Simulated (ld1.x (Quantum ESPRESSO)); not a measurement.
## Plane-wave convergence, PAW potential for zinc (Zn)

zinc, PAW, made with ld1.x (Quantum ESPRESSO) 7.5 (PBEsol, scalar-relativistic). Core [Ar], reference 3d10 4s1 4p1. Waves: 4s (bound): rcut 1.25, rcutus 1.75 bohr; 4s channel at 0.1 Ry: rcut 1.25, rcutus 1.75 bohr; 4p (bound): rcut 3.15, rcutus 3.30 bohr; 4p channel at 4.7 Ry: rcut 3.15, rcutus 3.30 bohr; 3d (bound): rcut 1.20, rcutus 1.50 bohr; 3d channel at 1.05 Ry: rcut 1.20, rcutus 1.50 bohr. Local part: all-electron potential smoothed inside 1.20 bohr (lloc = -1). Core correction: a·sin(br)/r model core, default radius (core density twice the valence density). Augmentation charge: PSQ, inside the norm-conserving radii.

The pseudo-atom Hamiltonian at the reference potential is diagonalised in spherical Bessel functions j_l(qr) that vanish at 20 bohr, with q² up to the cutoff. All-electron valence levels (Ry): 4s -0.5447, 4p -0.1539, 3d -0.9085.

How do the lowest levels (Ry) of each channel move with the cutoff, and are there ghosts?

```
cutoff (Ry)     s #1     s #2     p #1    p #2     d #1    f #1  Σ f·Δε (mRy)
          8  -0.5423  -0.0267  -0.1539  0.0235   0.0324  0.0960        9411.5
         18  -1.9487  -0.5444  -0.1539  0.0235  -0.6607  0.0960        2478.9
         30  -3.6673  -0.5447  -0.1539  0.0235  -0.8706  0.0960         379.5
         50  -4.2472  -0.5447  -0.1539  0.0235  -0.9079  0.0960           6.7
         70  -4.2908  -0.5447  -0.1539  0.0235  -0.9082  0.0960           2.9
        110  -4.2964  -0.5447  -0.1539  0.0235  -0.9085  0.0960           0.4
        400  -4.2964  -0.5447  -0.1539  0.0235  -0.9085  0.0960           0.0
```

Result: ghost state, extra bound levels that the all-electron valence spectrum of the same l lacks: s at -58.5 eV (a true bound ghost makes a file unfit for plane-wave use); 10 mRy is reached at 50 Ry and 1 mRy at 90 Ry.

1 of 7 tests not solved or not reliable.

The calculation behind this took 1.4 s of wall time on one thread (processor not recorded).
